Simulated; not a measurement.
Ra2+, 86 electrons, occupied as [Hg] 6p5 7s1 (not the ground configuration).

Method: non-relativistic Kohn-Sham, PBE, spin-unpolarised, spherical densities, point nucleus; relativity is left out, which matters for an element this heavy; computed with a radial shooting solver on a logarithmic mesh with Libxc functionals.

Energy parts (Ry):
part                        energy
total                  -46194.0046
kinetic                 46184.2821
electron-nucleus      -109557.8039
Hartree                 17988.9276
exchange-correlation     -809.4104

Orbitals (lengths in bohr, moments of r in powers of bohr):
1s: occ. 2; eigenvalue (Ry) -6730.898; <r^4> 3.923e-07; <1/r> 87.44
2s: occ. 2; eigenvalue (Ry) -1155.964; <r^4> 0.00006189; <1/r> 20.69
2p: occ. 6; eigenvalue (Ry) -1116.479; <r^4> 0.00003847; <1/r> 20.73
3s: occ. 2; eigenvalue (Ry) -286.5894; <r^4> 0.002023; <1/r> 8.109
3p: occ. 6; eigenvalue (Ry) -267.4873; <r^4> 0.001765; <1/r> 8.070
3d: occ. 10; eigenvalue (Ry) -231.8160; <r^4> 0.001140; <1/r> 8.016
4s: occ. 2; eigenvalue (Ry) -70.34724; <r^4> 0.04079; <1/r> 3.633
4p: occ. 6; eigenvalue (Ry) -61.69785; <r^4> 0.04252; <1/r> 3.553
4d: occ. 10; eigenvalue (Ry) -45.62964; <r^4> 0.04581; <1/r> 3.393
4f: occ. 14; eigenvalue (Ry) -23.53861; <r^4> 0.05236; <1/r> 3.132
5s: occ. 2; eigenvalue (Ry) -15.48089; <r^4> 0.7935; <1/r> 1.640
5p: occ. 6; eigenvalue (Ry) -12.28783; <r^4> 0.9964; <1/r> 1.547
5d: occ. 10; eigenvalue (Ry) -6.81855; <r^4> 1.838; <1/r> 1.334
6s: occ. 2; eigenvalue (Ry) -3.19342; <r^4> 20.43; <1/r> 0.6956
6p: occ. 5; eigenvalue (Ry) -2.33009; <r^4> 33.48; <1/r> 0.6157
7s: occ. 1; eigenvalue (Ry) -0.95520; <r^4> 511.4; <1/r> 0.3022

The highest occupied level is 7s at -12.996 eV. The density falls to 0.001 e/bohr^3 at r = 4.77 bohr. Virial ratio -V/T = 2.00021. Summed over all electrons, <r^2> = 74.25 bohr^2, which gives a Langevin (diamagnetic) susceptibility term of -58.8 x 10^-6 cm^3/mol.

Timing: the run behind this took 0.14 s of wall time on one thread (processor not recorded).
